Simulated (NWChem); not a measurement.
CH3NOSi; SMILES C1=N[SiH2]O1

```xyz
7

C     -0.0701    -1.1995     0.0000
N     -1.1563    -0.4872     0.0000
Si     0.0009     0.8801     0.0000
O      1.1216    -0.4992     0.0000
H      0.0138    -2.3071     0.0000
H      0.1111     1.7134     1.2387
H      0.1111     1.7134    -1.2387
```
Atoms are numbered in this order, from 1.

Level: PBE-D3(BJ)/def2-SVP (NWChem), optimised geometry, unscaled harmonic frequencies. 

List the harmonic frequencies with IR intensities, and the thermochemistry.


```
frequency (cm⁻¹)  IR intensity (km/mol)
----------------  ---------------------
308                                 5.0
551                                 0.3
578                                30.3
650                                29.6
665                                96.2
724                                17.7
905                                 8.1
941                               168.5
951                                12.2
1102                              154.3
1253                                5.1
1545                              134.8
2198                               84.5
2218                              101.8
3049                               27.3
```

```yaml
zero_point_energy: 25.2 kcal/mol
thermal correction to the enthalpy at 298.15 K (with zero-point energy): 28.4 kcal/mol
heat capacity Cv: 14.3 cal/(mol K)
entropy at 298.15 K and 1 atm (symmetry number 1): 66.6 cal/(mol K)
dipole_moment: 1.34 D
```

Rigid rotor and harmonic oscillator.
